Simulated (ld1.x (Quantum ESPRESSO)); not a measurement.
**Pseudopotential generation for actinium: RRKJ, PBE, scalar-relativistic.**

actinium (Ac), norm-conserving RRKJ (Kleinman–Bylander form), made with ld1.x (Quantum ESPRESSO) 7.5 (PBE, scalar-relativistic). Core [Xe] 4f14 5d10, reference 6s2 6p6 6d1 7s2 7p0. Waves: 6s (bound): rc 1.85 bohr; 6p (bound): rc 3.30 bohr; 5f channel at 0.45 Ry: rc 3.55 bohr; 6d (bound): rc 4.20 bohr. Local part: the d channel. Core correction: a·sin(br)/r model core inside 1.60 bohr. rho0 = 0.001.

Occupied shells without a wave of their own: 7s. They enter only through the test configuration that unscreens the potential, and ld1.x also counts them in the model core charge.

All-electron outer shells of the reference configuration (PBE, scalar-relativistic, ld1.x):

| shell | level (eV) | outermost node (bohr) | outermost maximum (bohr) |
| --- | --- | --- | --- |
| 5p | -175.13 | 0.43 | 0.75 |
| 5d | -80.13 | 0.45 | 0.86 |
| 6s | -40.59 | 0.84 | 1.45 |
| 6p | -20.12 | 0.95 | 1.75 |
| 7s | -3.94 | 1.90 | 3.76 |
| 6d | -2.25 | 1.17 | 2.65 |
| 7p | -1.18 | 2.40 | 5.20 |

(1) Does this generation succeed?

Answers

(1) No. ld1.x (Quantum ESPRESSO) 7.5 stopped with "compute_chi: n is too large": the Bessel-function wave could not be built (negative determinant in compute_phi), and the routine for χ then failed on it.

Cost: the run behind this lasted 0.14 s of wall time on one thread (processor not recorded).
